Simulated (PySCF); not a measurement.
Numbering as in the mapped SMILES `[CH3:1][C:2]1([CH3:3])[C:4]([CH3:5])([CH3:6])[C:7]1([F:8])[F:9]`. Each H is labelled by its parent atom.

Level of theory: NMR shieldings at PBE0/pcSseg-1/GIAO, structure optimised with GFN2-xTB, in PySCF (gas phase, rapidly exchanging positions averaged, single conformer, non-relativistic).

Shifts are taken against calculated references (same method and geometry level): 13C (186.93 ppm), 1H (31.72 ppm) against TMS; CFCl3 for 19F (170.95 ppm).

```csv
atoms,nucleus,count,Hirshfeld charge,δ (ppm)
C2/C4,13C,2,-0.01,?
H(C1)/H(C3)/H(C5)/H(C6),1H,12,0.04,1.21
C1/C3/C5/C6,13C,4,-0.12,18.1
F8/F9,19F,2,-0.09,?
C7,13C,1,0.16,124.2
```

Estimate the values marked ?.

## Answers


- C2/C4: 28.0 ppm, three-membered-ring carbon; carbons of three-membered rings are unusually shielded
- F8/F9: -171.1 ppm, fluorine of a CF2 group

Shifts are as computed. Against solution values, carbons near 30 ppm lie about +3 ppm off and those near 130 ppm about +5 ppm. Of 1211 compounds with measured shifts, 218 miss one by over three times the rms of a fit or turn the order of signals round; such compounds aren't used in these exercises. Unscaled 19F shifts against computed CFCl3 carry errors that often reach 10 to 50 ppm.

The PBE0/pcSseg-1 NMR shielding run behind this (21 atoms in its input) needed 39 s on one thread (processor not recorded).
